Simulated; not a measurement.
SiMe4 (C₄H₁₂Si). Charge 0, multiplicity 1. Geometry r2SCAN-D4/def2-SVP, basis def2-TZVP.

```
run  HOMO (eV)  LUMO (eV)
  A      -8.32       0.84
  B      -8.12       0.50
  C      -7.29       0.86
  D      -9.72       1.56
  E      -7.01       0.08
  F     -11.52       3.24
```

B3LYP takes the VWN-RPA correlation.

Problem. The runs used B3LYP, CAM-B3LYP, HF, PBE, PBE0, r2SCAN. Estimate which is which.

Solution. A PBE0 (25 % exact exchange); B B3LYP (20 % exact exchange); C r2SCAN (0 % exact exchange); D CAM-B3LYP (range-separated); E PBE (0 % exact exchange); F HF (100 % exact exchange). Exact exchange lowers occupied and raises empty levels; among semilocal functionals meta-GGAs tend to open the gap a little, and such runs are hard to tell apart. The gap grows from 7.09 eV (PBE) to 14.75 eV (HF).

Run times: 6 timed runs behind this (inputs of 17 atoms) took 1.2 to 3.5 s of wall time each (median 2.6 s), on 4 threads of Arm Neoverse V2. For example: r2SCAN-D4/def2-TZVP single point, 3.5 s. The hosts were shared, and the program was a development build.
